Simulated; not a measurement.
Values are calculated unless marked as measured or tabulated.
Au V, configuration [Xe] 4f14 5d5 6p2 (not the ground configuration).

Level of theory: Dirac Kohn-Sham, PBE, spin-unpolarised, spherical densities, point nucleus; open shells fill j = l - 1/2 first (a radial shooting solver on a logarithmic mesh with Libxc functionals).

Energy parts (hartree):
part                       energy
total                 -19042.5491
kinetic                21888.2729
electron-nucleus      -47804.3485
Hartree                 7236.6123
exchange-correlation    -363.0858

Orbitals (lengths in bohr, moments of r in powers of bohr; <r^-3> diverges for s and p1/2; r(90%) holds 90 % of the orbital's charge):
orbital,occ.,eigenvalue (hartree),<r^2>,<r^-3>,r(90%),small-component weight
1s1/2,2,-2966.419,0.0003930,-,0.0308,9.01e-02
2s1/2,2,-524.9129,0.005935,-,0.110,2.06e-02
2p1/2,2,-503.3711,0.004202,-,0.0967,2.07e-02
2p3/2,4,-435.9043,0.005390,20510,0.108,1.84e-02
3s1/2,2,-125.6769,0.03855,-,0.270,6.89e-03
3p1/2,2,-116.0119,0.03516,-,0.261,6.83e-03
3p3/2,4,-101.1221,0.04158,4769,0.283,6.17e-03
3d3/2,4,-85.11550,0.03189,832.7,0.256,6.05e-03
3d5/2,6,-81.91583,0.03364,690.7,0.263,5.87e-03
4s1/2,2,-29.11258,0.1870,-,0.584,2.33e-03
4p1/2,2,-24.99276,0.1908,-,0.595,2.24e-03
4p3/2,4,-21.42134,0.2235,1147,0.643,1.98e-03
4d3/2,4,-14.69119,0.2361,179.6,0.675,1.78e-03
4d5/2,6,-14.02603,0.2476,145.6,0.691,1.72e-03
5s1/2,2,-6.26092,0.9399,-,1.30,6.01e-04
4f5/2,6,-5.39291,0.2946,30.36,0.792,1.34e-03
4f7/2,8,-5.25235,0.3028,28.85,0.803,1.32e-03
5p1/2,2,-4.90138,1.085,-,1.41,5.23e-04
5p3/2,4,-4.25975,1.282,204.5,1.54,4.51e-04
5d3/2,4,-2.35580,1.970,22.12,1.95,2.98e-04
5d5/2,1,-2.27534,2.073,17.75,2.00,2.84e-04
6s1/2,0,-1.80199,4.831,-,2.95,1.38e-04
6p1/2,2,-1.44368,6.112,-,3.33,1.11e-04
6p3/2,0,-1.33123,7.022,36.59,3.56,9.86e-05
6d3/2,0,-0.86717,11.94,3.912,4.65,6.49e-05
6d5/2,0,-0.85273,12.33,3.236,4.72,6.35e-05
5f5/2,0,-0.78656,8.204,0.8482,4.07,7.00e-05
5f7/2,0,-0.78292,8.319,0.8155,4.09,6.91e-05
7p1/2,0,-0.68689,22.20,-,6.22,4.34e-05

The highest occupied level is 6p1/2 at -39.285 eV. The configuration is held as typed, so some empty levels lie below it. Summed over all electrons, <r^2> = 40.31 bohr^2, which gives a Langevin (diamagnetic) susceptibility term of -31.9 x 10^-6 cm^3/mol. The density falls to 0.001 e/bohr^3 at r = 3.77 bohr.

Run on one thread of a shared host, so times are rough (Intel(R) Xeon(R) Platinum 8559C): 0.2 s of CPU time, 0.2 s wall, 14 iterations on 2554 mesh points.
